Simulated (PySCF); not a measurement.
Molfile (atoms numbered from 1):
```
C6H12O3
     RDKit          3D

 21 20  0  0  0  0  0  0  0  0999 V2000
   -3.4703    0.1605   -0.4670 C   0  0  0  0  0  0  0  0  0  0  0  0
   -2.0484    0.5996   -0.1573 C   0  0  0  0  0  0  0  0  0  0  0  0
   -1.0262   -0.3803   -0.6958 C   0  0  0  0  0  0  0  0  0  0  0  0
    0.3123    0.0658   -0.4640 O   0  0  0  0  0  0  0  0  0  0  0  0
    0.8424   -0.2002    0.7216 C   0  0  0  0  0  0  0  0  0  0  0  0
    0.2774   -0.7908    1.6115 O   0  0  0  0  0  0  0  0  0  0  0  0
    2.2605    0.3172    0.8748 C   0  0  2  0  0  0  0  0  0  0  0  0
    3.1745   -0.2172   -0.2186 C   0  0  0  0  0  0  0  0  0  0  0  0
    2.7307   -0.0243    2.1383 O   0  0  0  0  0  0  0  0  0  0  0  0
   -3.6374    0.0628   -1.5518 H   0  0  0  0  0  0  0  0  0  0  0  0
   -3.6997   -0.8132   -0.0058 H   0  0  0  0  0  0  0  0  0  0  0  0
   -4.2015    0.8872   -0.0846 H   0  0  0  0  0  0  0  0  0  0  0  0
   -1.8483    1.5934   -0.5911 H   0  0  0  0  0  0  0  0  0  0  0  0
   -1.9088    0.6885    0.9318 H   0  0  0  0  0  0  0  0  0  0  0  0
   -1.1573   -1.3720   -0.2363 H   0  0  0  0  0  0  0  0  0  0  0  0
   -1.1076   -0.4784   -1.7879 H   0  0  0  0  0  0  0  0  0  0  0  0
    2.1910    1.4203    0.7668 H   0  0  0  0  0  0  0  0  0  0  0  0
    2.8415    0.1136   -1.2119 H   0  0  0  0  0  0  0  0  0  0  0  0
    3.1950   -1.3171   -0.1911 H   0  0  0  0  0  0  0  0  0  0  0  0
    4.1963    0.1466   -0.0420 H   0  0  0  0  0  0  0  0  0  0  0  0
    1.9905   -0.4672    2.5826 H   0  0  0  0  0  0  0  0  0  0  0  0
  1  2  1  0
  2  3  1  0
  3  4  1  0
  4  5  1  0
  5  6  2  0
  5  7  1  0
  7  8  1  0
  7  9  1  0
  1 10  1  0
  1 11  1  0
  1 12  1  0
  2 13  1  0
  2 14  1  0
  3 15  1  0
  3 16  1  0
  7 17  1  1
  8 18  1  0
  8 19  1  0
  8 20  1  0
  9 21  1  0
M  END
```

Geometry: PBE0-D3(BJ)/def2-SVP; GIAO absolute shieldings from PySCF 2.14, gas phase, non-relativistic, averaged over equivalent atoms.

At PBE0/pcSseg-1 (213 basis functions, 61 s wall time on 1 thread of an Arm Neoverse N1, shared host):
```json
{"atoms": "C5", "σ (ppm)": "-0.1"}
{"atoms": "C3", "σ (ppm)": "116.0"}
{"atoms": "C7", "σ (ppm)": "117.5"}
{"atoms": "C2", "σ (ppm)": "160.6"}
{"atoms": "C8", "σ (ppm)": "162.2"}
{"atoms": "C1", "σ (ppm)": "173.7"}
{"atoms": "O6", "σ (ppm)": "-65.5"}
{"atoms": "O4", "σ (ppm)": "131.8"}
{"atoms": "O9", "σ (ppm)": "299.6"}
{"atoms": "H15", "σ (ppm)": "26.81"}
{"atoms": "H17", "σ (ppm)": "27.26"}
{"atoms": "H16", "σ (ppm)": "27.76"}
{"atoms": "H21", "σ (ppm)": "28.37"}
{"atoms": "H14", "σ (ppm)": "29.44"}
{"atoms": "H13", "σ (ppm)": "29.94"}
{"atoms": "H18/H19/H20", "σ (ppm)": "29.96"}
{"atoms": "H10/H11/H12", "σ (ppm)": "30.35"}
```

Estimate the result of repeating the calculation with CAM-B3LYP/pcSseg-1.

Results:


```csv
atoms,σ at CAM-B3LYP/pcSseg-1,change
C5,-6.2,-6.1
C3,113.1,-2.9
C7,114.6,-2.9
C2,158.3,-2.3
C8,159.8,-2.4
C1,172.0,-1.7
O6,-69.2,-3.7
O4,135.8,+4.0
O9,302.1,+2.5
H15,26.85,+0.04
H17,27.35,+0.09
H16,27.80,+0.04
H21,28.30,-0.07
H14,29.49,+0.05
H13,29.98,+0.04
H18/H19/H20,30.00,+0.04
H10/H11/H12,30.39,+0.04
```

The largest change is at C5 (ester carbonyl carbon). Cost: 213 basis functions, 79 s wall time on 1 thread of an Arm Neoverse N1, shared host. The order of the carbon signals is the same at both levels.
